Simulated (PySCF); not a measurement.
C₃H₆OSi, SMILES C1C(=O)[SiH2]C1. Atoms are numbered in the order given.

```xyz
11

O      1.9478     0.1265     0.8898
C      0.8352    -0.0037     0.4409
C     -0.2615    -1.0268     0.8352
C     -1.4086    -0.6420    -0.1474
Si    -0.3778     0.7814    -0.9250
H      0.1217    -2.0644     0.7174
H     -0.5194    -0.9091     1.9109
H     -2.3380    -0.3168     0.3588
H     -1.6751    -1.4511    -0.8547
H     -0.8752     2.1865    -0.6957
H      0.0026     0.6386    -2.3773
```

The structure is a stationary point at PBE-D3(BJ)/def2-SVP. The geometry has at least one imaginary mode, so it is a saddle point at that level. This is a generated structure with no PubChem entry under its InChIKey; it may be hypothetical.

The numbers are results of B3LYP/def2-TZVP run with PySCF, not measurements.

Isolated molecule, no solvent.

Computed frontier levels, gap, dipole moment and polarisability:
```
Item                                                                                                           Result
---------------------------------------------------------------------------------------------  ----------------------
highest occupied level                                                                                       -6.48 eV
lowest empty level                                                                                           -1.78 eV
orbital gap                                                                                                   4.70 eV
dipole moment                                                                                                  2.83 D
quadrupole, principal values (traceless, Buckingham form, about the centre of nuclear charge)   -7.76, 3.57, 4.19 D·Å
mean static polarisability                                                                       65.4 bohr³ (9.69 Å³)
polarisability, principal values                                                               52.2, 65.7, 78.3 bohr³
```
